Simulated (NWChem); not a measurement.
|  | SMILES | formula | geometry optimised at |
|---|---|---|---|
| A | C=C=CF | C3H3F | PBE-D3(BJ)/def2-SVP |
| B | [OH][Ta]([OH])([F])=[S] | TaH2SO2F | PBE-D3(BJ)/def2-SVP |
| C | CC(C)Cl | C3H7Cl | PBE0/def2-SVP |
| D | NB(Cl)N | BN2H4Cl | PBE-D3(BJ)/def2-SVP |

### Question
Rank by dipole moment, lowest first, as NWChem gives it at BP86/def2-SVP; def2 core potentials past Kr. Flexible species stand in one conformer each, which need not be the lowest.

### Answer
A (1.49 D), C (1.92 D), B (2.51 D), D (2.88 D)
